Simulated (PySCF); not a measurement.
NICS in one family of compounds.

Definitions: NICS(0) = −σiso at the ring centroid; NICS(1) = −σiso and NICS(1)zz = −σzz at ±1 Å along the ring normal z. Level: GIAO PBE0/pcSseg-1 (PySCF, non-relativistic, gas phase) on the GFN2-xTB geometries, one conformer each. Atom numbers follow the mapped SMILES.

Question: Order these rings by mean NICS(1)zz, lowest (most negative) first (ppm).
A. ring N3–C4–C5–C6–C7 in `[CH3:1][CH2:2][n:3]1[cH:4][cH:5][cH:6][cH:7]1`
B. ring C3–C4–C5–N6–C7–C8 in `[CH3:1][CH2:2][c:3]1[cH:4][cH:5][n:6][cH:7][cH:8]1`
C. ring N3–C4–C5–C6–C7 in `[CH3:1][CH2:2][N:3]1[CH2:4][CH2:5][CH2:6][CH2:7]1`
D. ring C3–C4–C5–C6–S7 in `[CH3:1][CH2:2][c:3]1[cH:4][cH:5][cH:6][s:7]1`

Answer: A (-29.7), B (-28.3), D (-25.3), C (-4.3).

```tsv
SMILES	ring	NICS(0)	NICS(1)	NICS(1)zz	HOMA	rms pucker (Å)	ring atoms with four or more neighbours
CCn1cccc1	5-membered ring with N; formal bonds all aromatic	-13.9	-11.0	-29.7	0.92	0.00	0
CCc1ccncc1	6-membered ring with N; formal bonds all aromatic	-7.6	-11.3	-28.3	0.99	0.00	0
CCc1cccs1	5-membered ring with S; formal bonds all aromatic	-12.1	-10.8	-25.3	0.76	0.00	0
CCN1CCCC1	5-membered ring with N; formal bonds all single	-7.5	-4.2	-4.3	–	0.18	4
```

NICS(0) gives another order. The isotropic NICS(1) gives another order. HOMA uses Krygowski's 1993 parameters; it is left out where a ring has a four-coordinate atom, a triple bond, no multiple bond or a kind of bond without parameters. NICS(1) and NICS(1)zz are means over the two faces.

Time and hardware: 4 timed runs behind this (PBE0/pcSseg-1 NMR shielding; inputs of 15 to 20 atoms) needed 29 to 51 s of wall time each, on one thread (processor not recorded).
